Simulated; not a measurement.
The numbers below are computed, except where a source is named.
Problem. Rn78+, 8 electrons, occupied as [He] 2s2 2p4. Code: a radial shooting solver on a logarithmic mesh with Libxc functionals. Model: Dirac Kohn-Sham, BLYP, spin-unpolarised, spherical densities, finite nucleus; open shells fill j = l - 1/2 first; Fermi nuclear charge, rms radius 5.6915 fm. Some entries of the table are withheld. Estimate them.

orbital  occ.  eigenvalue (hartree)  <r> (bohr)
1s1/2       2                   (1)     0.01502
2s1/2       2             -947.8544     0.06113
2p1/2       2             -930.7929         (2)
2p3/2       2             -823.8442         (3)
3s1/2       0             -398.1283         (4)
3p1/2       0             -392.0993         (5)
3p3/2       0             -362.2810         (6)
3d3/2       0             -355.4971         (7)
3d5/2       0             -348.3118         (8)

Solution. 
(1) 1s1/2 eigenvalue (hartree): -3934.051
(2) 2p1/2 <r> (bohr): 0.04970
(3) 2p3/2 <r> (bohr): 0.05860
(4) 3s1/2 <r> (bohr): 0.1480
(5) 3p1/2 <r> (bohr): 0.1372
(6) 3p3/2 <r> (bohr): 0.1509
(7) 3d3/2 <r> (bohr): 0.1268
(8) 3d5/2 <r> (bohr): 0.1311

Run time: the run behind this took 0.04 s (wall time) on one thread (processor not recorded).
